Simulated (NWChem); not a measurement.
|  | SMILES | formula | geometry optimised at |
|---|---|---|---|
| A | NBO | BNH4O | PBE0/def2-SVP |
| B | [NH2][GaH][OH] | GaNH4O | PBE0/def2-SVP |
| C | S[Te]S | H2TeS2 | PBE0/def2-SVP |
| D | [SH][Mg][SH] | MgH2S2 | PBE0/def2-SVP |

Question: Rank by lowest singlet excitation energy, lowest first, as NWChem gives it at B3LYP/def2-SVPD, TDA; def2 core potentials past Kr. Flexible species stand in one conformer each, which need not be the lowest.

Answer: C (3.35 eV), D (4.29 eV), B (5.70 eV), A (6.57 eV)
